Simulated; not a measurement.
The numbers below are computed, except where a source is named.
Question: Coulomb parameter of the 5f shell of the uranium ion U2+ in the model configuration [Rn] 5f2.5 7s1.5, as a second difference U = [E(n + 0.5) + E(n - 0.5) - 2 E(n)] / (0.5)^2 with all orbitals relaxed. "Bare": the charge of the atom changes with n. "Screened": the 7s shell takes up the change at fixed total charge, which measures U(5f,5f) + U(7s,7s) - 2 U(5f,7s). Level of theory: Dirac Kohn-Sham, LDA (Slater exchange, Perdew-Wang correlation), spin-unpolarised, spherical densities, finite nucleus; open shells are shared between the two j in proportion to 2j + 1; Fermi nuclear charge, rms radius 5.8571 fm (a radial shooting solver on a logarithmic mesh with Libxc functionals). Estimate both.

Answer: U(bare) = 12.743 eV, U(screened by 7s) = 3.562 eV.

Run times: 5 timed runs behind this took 0.16 to 0.18 s of wall time each (median 0.16 s), on one thread (processor not recorded).
